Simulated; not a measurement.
The numbers below are computed, except where a source is named.
All-electron atom: Au3.25+ in [Xe] 4f14 5d(up 4.75, down 3) (fractional occupations, a model configuration). Level of theory: scalar-relativistic Kohn-Sham, r2SCAN, spin-polarised, spherical densities, finite nucleus; meta-GGA in the generalised Kohn-Sham scheme; Fermi nuclear charge, rms radius 5.4371 fm (a radial shooting solver on a logarithmic mesh with Libxc functionals).

X-ray form factor f0, the Fourier transform of the density (f0(0) = 75.75):

sin(theta)/lambda (1/angstrom),f0 (electrons)
0.05,75.089
0.1,73.210
0.15,70.379
0.2,66.946
0.25,63.245
0.3,59.539
0.4,52.707
0.5,46.953
0.6,42.164
0.8,34.514
1,28.484
1.25,22.768
1.5,18.898
2,14.701

Time and hardware: the calculation behind this took 0.3 s (wall time) on one thread (processor not recorded).
